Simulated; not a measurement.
The numbers below are computed, except where a source is named.
Question: These are the eigenvalues of the occupied orbitals of an atom or ion with whole-number occupations (hartree). Level of theory: Dirac Kohn-Sham, BLYP, spin-unpolarised, spherical densities, point nucleus (a radial shooting solver on a logarithmic mesh with Libxc functionals).

orbital  eigenvalue
1s1/2     -5512.783
2s1/2     -1072.293
2p1/2     -1036.463
2p3/2     -797.5434
3s1/2     -279.0309
3p1/2     -262.9133
3p3/2     -206.3776
3d3/2     -182.2709
3d5/2     -171.6125
4s1/2     -75.02619
4p1/2     -67.58463
4p3/2     -52.10015
4d3/2     -40.72782
4d5/2     -38.02012
4f5/2     -23.03147
4f7/2     -22.27042
5s1/2     -17.30817
5p1/2     -14.21517
5p3/2     -10.13261
5d3/2      -5.70451
5d5/2      -5.10756
6s1/2      -2.32944
6p1/2      -1.41164
6p3/2      -0.80571
5f5/2      -0.24532
5f7/2      -0.15975
7s1/2      -0.15005

Which element is it, and in what charge state? The configuration may be excited. Open shells, if any, fill j = l - 1/2 first.

Answer: Z = 102, nobelium, charge 0: No in [Rn] 5f14 7s2. The list shows which subshells hold electrons but not how many an open one holds; the 1s level, -5512.8 hartree, gives Z - s = 105.0 by -(Z - s)^2/2, which with screening and relativity narrows Z to a few neighbours, and the depths of the outer levels then fix element, charge and occupations together.

Run time: the run behind this needed 0.23 s (wall time) on one thread (processor not recorded).
